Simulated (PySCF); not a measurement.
## How the electrostatic solvation energy scales with the dielectric constant

System: HNaO (SMILES [OH][Na]), singlet, geometry from GFN2-xTB (such geometries of metal compounds can be far from the true shape). Level: B3LYP/def2-TZVP run with PySCF. Sums are taken with unrounded values, so a last digit can differ.

IEF-PCM at a fixed geometry gives E(solvent) - E(gas) = -14.20 kcal/mol in dimethylsulfoxide (ε = 46.826). Other solvents: chloroform (ε = 4.7113), n-hexane (ε = 1.8819).

Problem. Estimate the other solvents by scaling with f(ε) = (ε - 1)/(2ε + 1) (Onsager, for a dipole).

Solution. f = 0.4842 for dimethylsulfoxide; each estimate is -14.20 × f(ε)/0.4842.
| solvent | f(ε) | estimate (kcal/mol) | IEF-PCM run (kcal/mol) |
|---|---|---|---|
| chloroform | 0.3561 | -10.44 | -10.23 |
| n-hexane | 0.1851 | -5.43 | -5.16 |
The scaling leaves out higher multipoles, the cavity's shape and the solute's polarisation. Cavity and dispersion terms are in neither column.
